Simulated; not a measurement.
TaCl2Me3 (C₃H₉Cl₂Ta). Charge 0, multiplicity 1. Geometry PBE0-D4/def2-SVP; atoms count from 1.

```tsv
atom	x (Å)	y (Å)	z (Å)
Ta1	0.011	0.002	0.002
Cl2	2.225	0.648	0.381
Cl3	-2.205	-0.641	-0.379
C4	0.252	-1.656	1.341
H5	-0.087	-1.304	2.334
H6	1.301	-1.977	1.430
H7	-0.371	-2.517	1.053
C8	0.422	-0.238	-2.090
H9	-0.448	0.018	-2.715
H10	0.648	-1.311	-2.241
H11	1.293	0.348	-2.419
C12	-0.670	1.894	0.750
H13	-0.706	2.577	-0.120
H14	0.019	2.323	1.494
H15	-1.682	1.834	1.180
```

In the def2 sets Ta takes a core potential; there is no spin–orbit coupling.

(1) Estimate the Mulliken populations from the PBE0/def2-TZVP orbitals of the program.

(2) And the Mayer bond orders between bonded heavy atoms (over 0.3)?

## Answers

(1) 
| atom | charge (e) | d electrons |
| --- | --- | --- |
| Ta1 | 1.12 | 2.72 |
| Cl2 | -0.34 | – |
| Cl3 | -0.34 | – |
| C4 | -0.64 | – |
| H5 | 0.16 | – |
| H6 | 0.17 | – |
| H7 | 0.17 | – |
| C8 | -0.64 | – |
| H9 | 0.17 | – |
| H10 | 0.16 | – |
| H11 | 0.17 | – |
| C12 | -0.64 | – |
| H13 | 0.16 | – |
| H14 | 0.17 | – |
| H15 | 0.17 | – |
Mulliken values and Mayer orders depend strongly on the basis.

(2) Ta1–Cl2 1.17 (2.34 Å); Ta1–Cl3 1.16 (2.34 Å); Ta1–C4 0.98 (2.14 Å); Ta1–C8 0.98 (2.14 Å); Ta1–C12 0.98 (2.14 Å).
